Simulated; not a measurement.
Results of a calculation; reference values are marked as such.
Lv, configuration [Rn] 5f14 6d9 7s2 7p5 (a chosen configuration; the ground configuration is not known). Code: a radial shooting solver on a logarithmic mesh with Libxc functionals. Model: scalar-relativistic Kohn-Sham, exchange-only r2SCAN, spin-unpolarised, spherical densities, finite nucleus; meta-GGA in the generalised Kohn-Sham scheme; Fermi nuclear charge, rms radius 6.12 fm (estimated from 0.836 A^(1/3) + 0.57 fm).

Normalised radial functions P(r) = r R(r), r in bohr:

r              7p
0.002478   0.0096
0.003413   0.0150
0.0047     0.0232
0.006472   0.0348
0.008842   0.0497
0.01218    0.0672
0.01677    0.0820
0.02291    0.0840
0.03155    0.0589
0.04345   -0.0023
0.05983   -0.0809
0.08174   -0.1135
0.1126    -0.0350
0.155      0.1139
0.2118     0.1376
0.2916    -0.0629
0.4016    -0.2166
0.5531    -0.0106
0.7556     0.2960
1.041      0.2287
1.433     -0.2150
1.958     -0.5938
2.696     -0.6550
3.713     -0.4609
5.113     -0.2200
6.985     -0.0706
9.619     -0.0132

7p: eigenvalue -5.483 eV, 5 radial nodes at r = 0.0430, 0.122, 0.269, 0.558, 1.25 bohr, <r> = 2.91 bohr, 90 % of the charge inside 4.34 bohr.

Run time: the run behind this took 0.23 s on one thread (processor not recorded).
